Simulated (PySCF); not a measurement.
Rigid-rotor lines calculated for a species of formula C3H6GeO (commonest isotopes; PySCF 2.14.0, PBE0-D3(BJ)/def2-SVP geometry optimisation, gas phase), labelled J(Ka,Kc):

```csv
transition,MHz
"2(0,2) ← 1(0,1)",6902.1
"2(1,2) ← 1(1,1)",6670.2
"2(1,1) ← 1(1,0)",7150.6
"1(0,1) ← 0(0,0)",3455.2
"1(1,0) ← 0(0,0)",8759.3
```

(1) Find the rotational constants.

(2) What moments of inertia, asymmetry and inertial defect follow?

(3) Which dipole components do these lines need?

(4) Where do these fall, and of which type are they? 2(2,1) ← 1(1,1); 3(1,3) ← 2(1,2); 1(1,1) ← 1(0,1); 2(2,0) ← 1(1,0); 3(1,2) ← 2(0,2); 3(2,2) ← 2(2,1); 3(2,1) ← 2(1,1); 3(1,2) ← 3(1,3).

(5) Which structure gave them?

## Answers

(1) 1(0,1) ← 0(0,0) is B + C, 2(1,1) ← 1(1,0) is 3B + C and 2(1,2) ← 1(1,1) is B + 3C, so B − C is half the difference of the last two, 240.2 MHz. 1(1,0) ← 0(0,0) is A + B. A = 6911.7, B = 1847.7, C = 1607.5 MHz.

(2) I = 505379 MHz·u·Å² over each constant: Ia = 73.12, Ib = 273.52, Ic = 314.39 u·Å²; κ = (2B − A − C)/(A − C) = -0.909 (near-prolate asymmetric top); Δ = Ic − Ia − Ib = -32.25 u·Å².

(3) μa and μc (a-type: ΔKa even, ΔKc odd; c-type: ΔKa odd, ΔKc even). The calculation gives |μa| = 2.21 D, |μb| = 0.00 D, |μc| = 1.02 D.

(4) 
```tsv
transition	MHz	type	branch
3(1,2) ← 3(1,3)	1441	a	Q
1(1,1) ← 1(0,1)	5064	c	Q
3(1,3) ← 2(1,2)	10000	a	R
3(2,2) ← 2(2,1)	10366	a	R
3(1,2) ← 2(0,2)	16273	c	R
2(2,0) ← 1(1,0)	22351	c	R
2(2,1) ← 1(1,1)	22583	c	R
3(2,1) ← 2(1,1)	25599	c	R
```

(5) `C=[CH][GeH2][CH]=O`, point group C1. Three constants can't fix a structure by themselves; this is the one that was computed:
```xyz
11
C3H6GeO angstrom
C     -1.895   -0.264    0.908
C     -1.173   -0.055   -0.197
Ge     0.644   -0.694   -0.422
C      1.864    0.898   -0.372
O      2.358    1.366   -1.361
H     -1.507   -0.842    1.754
H     -2.912    0.129    1.017
H     -1.611    0.530   -1.016
H      0.840   -1.392   -1.776
H      0.981   -1.627    0.759
H      2.050    1.368    0.635
```

The values belong to one conformer (point group C1) with, in the numbering `[CH2:1]=[CH:2][GeH2:3][CH:4]=[O:5]`, C1–C2–Ge3–C4 -109°, C2–Ge3–C4–O5 -104°. No PBE0-D3(BJ)/def2-SVP frequencies stand behind this structure, so it isn't proved a minimum. These are rigid-rotor constants of the computed structure; measured ground-state constants (B0) also hold zero-point vibration.

Time and hardware: the PBE0-D3(BJ)/def2-SVP geometry optimisation behind this (11 atoms in its input) needed 70 s of wall time on one thread of Arm Neoverse V1, with a peak memory of 0.49 GiB. The host was shared with other jobs.
